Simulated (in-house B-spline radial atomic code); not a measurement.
# Ionising Sg⁶⁺ with different functionals

Computed with a radial B-spline atomic code at the basis-set limit: scalar-relativistic (spin-free X2C) Hamiltonian, Fermi nucleus of rms radius 5.96664 fm, spin-polarised at highest spin, spherical fractional occupations for the functionals, the average over the highest-spin determinants for Hartree-Fock. The ionisation energy is the difference of two self-consistent energies, [Rn] 5f14 → [Rn] 5f13, without Breit or QED terms; ε is the level of the shell that loses the electron (its least bound occupied spin orbital). There is no spin-orbit coupling in this Hamiltonian.

Hybrids are left out here: with spherical fractional occupations of an open shell their exact exchange keeps a self-interaction that integer-occupation calculations don't have.

```json
{"method": "Hartree-Fock", "rung": "Hartree-Fock", "ΔSCF (eV)": "107.05", "-ε(5f) (eV)": "110.40"}
{"method": "LDA VWN5", "rung": "LDA", "ΔSCF (eV)": "109.47", "-ε(5f) (eV)": "98.80"}
{"method": "LDA PW92", "rung": "LDA", "ΔSCF (eV)": "109.46", "-ε(5f) (eV)": "98.79"}
{"method": "LDA exchange-only", "rung": "LDA", "ΔSCF (eV)": "107.38", "-ε(5f) (eV)": "96.76"}
{"method": "PBE", "rung": "GGA", "ΔSCF (eV)": "109.20", "-ε(5f) (eV)": "98.54"}
{"method": "PBEsol", "rung": "GGA", "ΔSCF (eV)": "109.23", "-ε(5f) (eV)": "98.56"}
{"method": "BLYP", "rung": "GGA", "ΔSCF (eV)": "108.88", "-ε(5f) (eV)": "98.23"}
{"method": "RPBE", "rung": "GGA", "ΔSCF (eV)": "109.15", "-ε(5f) (eV)": "98.49"}
{"method": "PW91", "rung": "GGA", "ΔSCF (eV)": "?", "-ε(5f) (eV)": "?"}
{"method": "BP86", "rung": "GGA", "ΔSCF (eV)": "?", "-ε(5f) (eV)": "?"}
{"method": "AM05", "rung": "GGA", "ΔSCF (eV)": "109.27", "-ε(5f) (eV)": "98.60"}
{"method": "OLYP", "rung": "GGA", "ΔSCF (eV)": "109.91", "-ε(5f) (eV)": "99.22"}
{"method": "TPSS", "rung": "meta-GGA", "ΔSCF (eV)": "109.14", "-ε(5f) (eV)": "98.49"}
{"method": "SCAN", "rung": "meta-GGA", "ΔSCF (eV)": "109.44", "-ε(5f) (eV)": "98.84"}
{"method": "r2SCAN", "rung": "meta-GGA", "ΔSCF (eV)": "109.72", "-ε(5f) (eV)": "99.12"}
{"method": "M06-L", "rung": "meta-GGA", "ΔSCF (eV)": "109.69", "-ε(5f) (eV)": "99.08"}
{"method": "revTPSS", "rung": "meta-GGA", "ΔSCF (eV)": "109.15", "-ε(5f) (eV)": "98.49"}
```

Question: What does BP86 give?

Answer: ΔSCF 109.28 eV, and -ε(5f) = 98.62 eV.

Question: What does PW91 give?

Answer: ΔSCF 109.28 eV, and -ε(5f) = 98.62 eV.

Question: How do they compare with the NIST value?

Answer: NIST lists 109 eV ± 2 (tabulated theory, ground level to ground level). Errors run from -1.95 to +0.91 eV; all lie within about twice that uncertainty, so the table can't rank the methods. Hartree-Fock also lacks correlation.

Run times: 17 timed runs behind this needed 0.41 to 0.85 s of wall time each (median 0.48 s), on one thread (processor not recorded).
